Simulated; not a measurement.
The structure below was handed to an optimiser as a first guess. BH3N (intended: SMILES B[NH]), torsions set: H3-B1-N2-H5 = -60 deg.

```xyz
5

B     -0.4177     0.1627    -0.0685
N      0.8438    -0.1727    -0.1030
H     -1.2876    -0.6322    -0.1055
H     -0.7664     1.2961    -0.0011
H      1.6280    -0.6539     0.2780
```
Charge 0, spin multiplicity 2.

Question: Where does a relaxation with Hartree-Fock/def2-TZVP, unrestricted as run take it?

Answer: After 13 energy evaluations the energy has fallen by 13.85 kJ/mol and the intended bonds are there. The end point (Cs): minimum. The set torsions now read -92°.

Final geometry:
```xyz
5

B     -0.4480     0.1505    -0.0633
N      0.8711    -0.2547    -0.2523
H     -1.3207    -0.6620    -0.1123
H     -0.6913     1.3128     0.0539
H      1.5890    -0.5467     0.3739
```

At the end point <S²> = 0.77. Bonds are judged by distance (1.2 times the sum of covalent radii, 1.32 for bridging hydrogen, 1.5 where pieces are held stiffly; atoms across a flat four-ring of two O, N, S or halogen bridges, and doubly bridged s-block atoms, are not joined).
